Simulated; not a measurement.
Program: an electronic-structure code. Geometries: PBE0-D4/def2-TZVP. ΔE: electronic, gas phase. CBS: MP2 limit from def2 TZ/QZ plus the TZ coupled-cluster correction, frozen cores. DFT in def2-TZVPP. B3LYP here is the variant with VWN-RPA as its local correlation; programs differ in this. For Ge outer-core shells are correlated without core-valence functions, which leaves a few kJ/mol of doubt a bond. Scalar relativity is left out up to krypton. One conformer a species, not always the lowest.

Consider the formal exchange of groups at the Si–C bond: `C[SiH](Cl)C#CO` + `C[N](C)[GeH3]` → `C[SiH](Cl)[GeH3]` + `CN(C)C#CO`.

CCSD(T)/CBS gives +92.2 kJ/mol.

Another level gave +75.1 kJ/mol. Which?
A. HF/def2-TZVPP
B. SCS-MP2/def2-TZVPP
C. r2SCAN/def2-TZVPP
D. B3LYP/def2-TZVPP

D. B3LYP 75.1, r2SCAN 80.6, HF/def2-TZVPP 95.1, SCS-MP2/def2-TZVPP 102.5 kJ/mol.

Largest T1 diagnostic among the species: 0.012.

From PBE to PBE0 (25 % exact exchange), in def2-TZVPP and without D4, ΔE moves by +5.0 kJ/mol.

CCSD(T)/CBS has its own doubt, a few kJ/mol and more with outer-core shells, so smaller differences from it don't rank the levels.

Wall-clock times of runs on species here (11 to 13 atoms): PBE0-D4/def2-TZVPP single point (4 runs), 3.3 to 3.8 s each; CCSD(T)/def2-TZVPP single point (4 runs), 2.6 to 5 min each. They ran on 4 threads of various Arm Neoverse and Intel Xeon processors. The hosts were shared, and the program was a development build.
